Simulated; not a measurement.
## Nudged elastic band run: ClF₃H₂Si

The input (input.yaml):

```yaml
crystal:
  periodic: [false, false, false]
  atoms:
    - { symbol: Si, position_ang: [-0.422629, -0.542942, -0.605422] }
    - { symbol: Cl, position_ang: [1.613744, -0.588238, -0.72179] }
    - { symbol: F, position_ang: [-0.98615, -1.396882, -1.823405] }
    - { symbol: F, position_ang: [-0.902851, 0.950841, -0.848182] }
    - { symbol: H, position_ang: [-0.933613, -1.08426, 0.636243] }
    - { symbol: H, position_ang: [1.181159, 1.558705, 1.545124] }
    - { symbol: F, position_ang: [0.45034, 1.102676, 1.817234] }
basis:
  gaussian: { orbitals: def2-SVP }
hamiltonian:
  xc: hf
neb:
  order_check: false
  images: 5
  f_tol: 0.5
  max_iterations: 60
  final_atoms:
    - { symbol: Si, position_ang: [-0.98112721, -0.07192624, -0.28730107] }
    - { symbol: Cl, position_ang: [2.67156727, -0.54750486, 0.73112325] }
    - { symbol: F, position_ang: [-0.39150313, -0.31704602, -1.73395262] }
    - { symbol: F, position_ang: [-2.47140525, 0.43682761, -0.45280511] }
    - { symbol: H, position_ang: [-0.93220469, -1.26678608, 0.5262471] }
    - { symbol: H, position_ang: [2.25936814, 0.65233723, 0.84287634] }
    - { symbol: F, position_ang: [-0.15469513, 1.11399836, 0.3736141] }
  initial_path:
    images:
      - { positions_ang: [[-0.422629, -0.542942, -0.605422], [1.613744, -0.588238, -0.72179], [-0.98615, -1.396882, -1.823405], [-0.902851, 0.950841, -0.848182], [-0.933613, -1.08426, 0.636243], [1.181159, 1.558705, 1.545124], [0.45034, 1.102676, 1.817234]] }
      - { positions_ang: [[-0.45956577, -0.44902191, -0.47945478], [1.72604911, -0.47864107, -0.59886548], [-0.86719199, -1.3078844, -1.73847585], [-0.99625192, 0.98863681, -0.82927132], [-0.96865591, -1.09067843, 0.69246351], [1.21644202, 1.29193771, 1.33213571], [0.34917445, 1.04555129, 1.62127021]] }
      - { positions_ang: [[-0.49650254, -0.35510182, -0.35348755], [1.83835423, -0.36904413, -0.47594097], [-0.74823397, -1.2188868, -1.6535467], [-1.08965283, 1.02643263, -0.81036063], [-1.00369881, -1.09709687, 0.74868402], [1.25172504, 1.02517041, 1.11914741], [0.2480089, 0.98842658, 1.42530642]] }
      - { positions_ang: [[-0.5334393, -0.26118173, -0.22752033], [1.95065934, -0.2594472, -0.35301645], [-0.62927596, -1.1298892, -1.56861755], [-1.18305375, 1.06422844, -0.79144995], [-1.03874172, -1.1035153, 0.80490453], [1.28700806, 0.75840312, 0.90615912], [0.14684334, 0.93130188, 1.22934263]] }
      - { positions_ang: [[-0.68266861, -0.19809657, -0.24744724], [2.19096198, -0.35546642, 0.00836345], [-0.55001835, -0.85894147, -1.62372924], [-1.61250425, 0.85509483, -0.67856834], [-1.00322938, -1.1579389, 0.71201872], [1.61112809, 0.72304782, 0.88506486], [0.04633052, 0.99220071, 0.94409979]] }
      - { positions_ang: [[-0.83189791, -0.1350114, -0.26737416], [2.43126462, -0.45148564, 0.36974335], [-0.47076074, -0.58799375, -1.67884093], [-2.04195475, 0.64596122, -0.56568672], [-0.96771703, -1.21236249, 0.61913291], [1.93524811, 0.68769252, 0.8639706], [-0.05418231, 1.05309954, 0.65885694]] }
      - { positions_ang: [[-0.98112721, -0.07192624, -0.28730107], [2.67156727, -0.54750486, 0.73112325], [-0.39150313, -0.31704602, -1.73395262], [-2.47140525, 0.43682761, -0.45280511], [-0.93220469, -1.26678608, 0.5262471], [2.25936814, 0.65233723, 0.84287634], [-0.15469513, 1.11399836, 0.3736141]] }
```

Command:

```bash
$ dft run input.yaml --threads 2 --pin off --max-ram 3072MiB --backend cpu --events-out ev --progress --plain --runs-dir out
```

Output, in part (warnings, iteration lines, the closing report on the highest movable image, with atoms numbered from 0):

```
NEB end point (image 0): max|allowed force component| = 2.808e-2 eV/Å (the criterion of neb.relax_end_points is 1.000e-1)
NEB end point (image 6): max|allowed force component| = 1.911e-2 eV/Å (the criterion of neb.relax_end_points is 1.000e-1)
NEB iter   1: max|band force component| = 5.293e0 eV/Å  barrier→ = 2.4270 eV  barrier← = 2.9572 eV  Δτ_max = 0.2000 Å  (225 SCF iters)
NEB iter   2: max|band force component| = 3.649e0 eV/Å  barrier→ = 1.8518 eV  barrier← = 2.3820 eV  Δτ_max = 0.2000 Å  (149 SCF iters)
NEB iter   3: max|band force component| = 3.144e0 eV/Å  barrier→ = 1.9667 eV  barrier← = 2.4969 eV  Δτ_max = 0.1907 Å  (141 SCF iters)
NEB iter   4: max|band force component| = 8.448e-1 eV/Å  barrier→ = 1.8733 eV  barrier← = 2.4035 eV  Δτ_max = 0.0705 Å  (141 SCF iters)
NEB iter   5: max|band force component| = 4.959e-1 eV/Å  barrier→ = 1.8299 eV  barrier← = 2.3601 eV  CI = image 3  Δτ_max = 0.0000 Å  (284 SCF iters)
Total energy: -28505.06394253 eV, -1047.5417784619 hartree
Atom 0 at    -0.528585    -0.152840    -0.198794 Å, force    -0.154020     0.049117     0.073136 eV/Å
Atom 1 at     1.979807    -0.498456    -0.039312 Å, force    -0.082744     0.075038     0.186792 eV/Å
Atom 2 at    -0.388752    -0.868795    -1.610806 Å, force     0.088763     0.120343     0.025958 eV/Å
Atom 3 at    -1.600302     0.957950    -0.593635 Å, force    -0.070376    -0.041491     0.016214 eV/Å
Atom 4 at    -0.976287    -1.090594     0.802967 Å, force     0.025903    -0.015821    -0.010677 eV/Å
Atom 5 at     1.270546     0.600527     0.761615 Å, force     0.596047    -0.279198    -0.176609 eV/Å
Atom 6 at     0.243572     1.052107     0.877767 Å, force    -0.403573     0.092012    -0.114814 eV/Å
Dipole moment:    -0.049719     0.014545     0.397684 e Å
```

It converged. The threshold of 0.5 eV/Å is loose, so the images may lie well off the minimum-energy path. Neighbouring images differ by up to 1.7 eV, so the band resolves the path poorly. The order of the stationary point at the top wasn't checked. The orbitals stay closed-shell, which can raise the energy where a bond breaks towards radicals; this wasn't checked here.

Final band (atoms are numbered from 1 in the order of the input):

| image | path coordinate (Å) | energy (eV) | Si1–Cl2 (Å) | H6–F7 (Å) | Si1–F7 (Å) |
| --- | --- | --- | --- | --- | --- |
| 0 | 0.00 | 0.00 | 2.04 | 0.90 | 3.06 |
| 1 | 0.76 | 0.11 | 2.06 | 0.91 | 2.75 |
| 2 | 1.51 | 0.89 | 2.17 | 0.92 | 2.22 |
| 3 | 2.27 | 1.83 | 2.54 | 1.13 | 1.79 |
| 4 | 3.02 | 0.18 | 3.08 | 1.71 | 1.61 |
| 5 | 3.78 | -0.46 | 3.64 | 2.15 | 1.58 |
| 6 | 4.54 | -0.53 | 3.82 | 2.50 | 1.59 |

Time of the run: 9.1 s on 2 threads of AMD EPYC 9R45 96-Core Processor (Zen 5), with other jobs on the host, peak memory 0.19 GiB.
